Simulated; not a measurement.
Compare A (`OC1[SiH2]C1(F)F`) with its isomer B (`F[C@@H]1CO[Si@H]1F`).

Computed with an electronic-structure code on PBE0-D4/def2-TZVP structures; ΔE is electronic, products minus reactants. CCSD(T)/CBS is the MP2 limit (def2-TZVPP, def2-QZVPP) plus CCSD(T) − MP2 in def2-TZVPP, frozen cores. DFT in def2-TZVPP. B3LYP here is the variant with VWN-RPA as its local correlation; programs differ in this. One conformer a species, not always the lowest.

Question: Which isomer does CCSD(T)/CBS put lower? Give the gap. (An estimate is asked.)

Answer: The calculation gave: B, by 412.0 kJ/mol.

Question: Give E(B) − E(A) in kJ/mol with B3LYP-D4, MP2/def2-TZVPP, CCSD/def2-TZVPP, CCSD(T)/def2-TZVPP, B3LYP, ωB97M-V, PBE0-D4. (Best estimate.)

Answer: The calculation gave: B3LYP-D4 -396.6, MP2/def2-TZVPP -423.2, CCSD/def2-TZVPP -416.1, CCSD(T)/def2-TZVPP -409.2, B3LYP -396.6, ωB97M-V -401.3, PBE0-D4 -384.6. None reverses the order clearly.

Largest T1 diagnostic: 0.013.

In def2-TZVPP, CCSD(T) changes the Hartree–Fock value by +29.5 kJ/mol (the triples alone add +6.9 kJ/mol) and MP2 changes it by +15.5 kJ/mol. From PBE to PBE0 (25 % exact exchange), in def2-TZVPP and without D4, E(B) − E(A) moves by −20.0 kJ/mol.

Wall times of runs on species here (10 atoms): PBE0-D4/def2-TZVPP single point (2 runs), 2 to 3.5 s each; CCSD(T)/def2-TZVPP single point (2 runs), 1.8 to 4.5 min each. They ran on 4 threads of Arm Neoverse V1 or Intel Xeon Platinum 8488C. The hosts were shared, and the program was a development build.
